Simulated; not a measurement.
Program: an electronic-structure code.

Input:

```yaml
accuracy: low
crystal:
  lattice:
    - [8.004449, 0.0, 0.0]
    - [0.0, 8.004449, 0.0]
    - [0.0, 0.0, 19.897555]
  atoms:
    - { symbol: H, position: [0.4080121, 0.0, 0.0502574] }
    - { symbol: H, position: [0.0919879, 0.0, 0.0502574] }
    - { symbol: H, position: [0.9080121, 0.0, 0.0502574] }
    - { symbol: H, position: [0.5919879, 0.0, 0.0502574] }
    - { symbol: H, position: [0.4080121, 0.5, 0.0502574] }
    - { symbol: H, position: [0.0919879, 0.5, 0.0502574] }
    - { symbol: H, position: [0.9080121, 0.5, 0.0502574] }
    - { symbol: H, position: [0.5919879, 0.5, 0.0502574] }
    - { symbol: Ge, position: [0.25, 0.0, 0.0952052] }
    - { symbol: Ge, position: [0.75, 0.0, 0.0952052] }
    - { symbol: Ge, position: [0.25, 0.5, 0.0952052] }
    - { symbol: Ge, position: [0.75, 0.5, 0.0952052] }
    - { symbol: Ge, position: [0.24779529, 0.25022793, 0.16251179] }
    - { symbol: Ge, position: [0.74854965, 0.24983654, 0.16133966] }
    - { symbol: Ge, position: [0.26526126, 0.75463399, 0.16718006] }
    - { symbol: Ge, position: [0.75771586, 0.74828094, 0.16843574] }
    - { symbol: Ge, position: [-0.00339164, 0.25667806, 0.22722274] }
    - { symbol: Ge, position: [0.49780307, 0.26770008, 0.22975123] }
    - { symbol: Ge, position: [0.01484806, 0.75378028, 0.23675677] }
    - { symbol: Ge, position: [0.50666132, 0.75269909, 0.24246185] }
    - { symbol: Ge, position: [0.00684727, 0.00437179, 0.3026263] }
    - { symbol: Ge, position: [0.50144797, 0.02331358, 0.30344254] }
    - { symbol: Ge, position: [-0.00707321, 0.49531904, 0.30669216] }
    - { symbol: Ge, position: [0.49960259, 0.49601793, 0.31055199] }
    - { symbol: Ge, position: [0.25142584, 0.09824284, 0.3663371] }
    - { symbol: Ge, position: [0.75703094, 0.07852551, 0.36258246] }
    - { symbol: Ge, position: [0.24696063, 0.42344881, 0.36760486] }
    - { symbol: Ge, position: [0.75679934, 0.39955477, 0.37442586] }
    - { symbol: H, position: [0.75889078, -6.5e-07, 0.43305922] }
    - { symbol: H, position: [0.26446931, 0.45779536, 0.44321288] }
    - { symbol: H, position: [0.73770859, 0.43900053, 0.44948154] }
basis:
  ecutwfc: 420.0
kpoints:
  mp_grid: { grid: [1, 1, 1] }
hamiltonian:
  xc: pbe
  pseudopotentials: { kind: paw, paw: { folder: soft_1 } }
scf:
  occupations: { method: fermi_dirac, width: 0.02 }
  lower_state_search: "off"
  max_iter: 82
md:
  timestep: -0.5
  n_steps: 25
  ensemble: nve
  temperature: 450.0
  initial_velocities: maxwell_boltzmann
  seed: 436638
  constraints: [{ sites: [0, 1, 2, 3, 4, 5, 6, 7, 8, 9, 10, 11] }]
```

Run as:

```bash
$ dft run input.yaml --threads 4 --pin off --max-ram 10240MiB --backend cpu --events-out ev --progress --plain --runs-dir out
```

What does the program answer?

The input was rejected before any iteration.

```
Error: invalid value for `md.timestep`: must be finite and > 0; got -0.5 fs
```

Timing: the PBE dynamics run behind this (31 atoms in its input) lasted 0.04 s of wall time on 4 threads of AMD EPYC 7R43 (Zen 3). The host was shared, so the time is rough. The program was a development build.
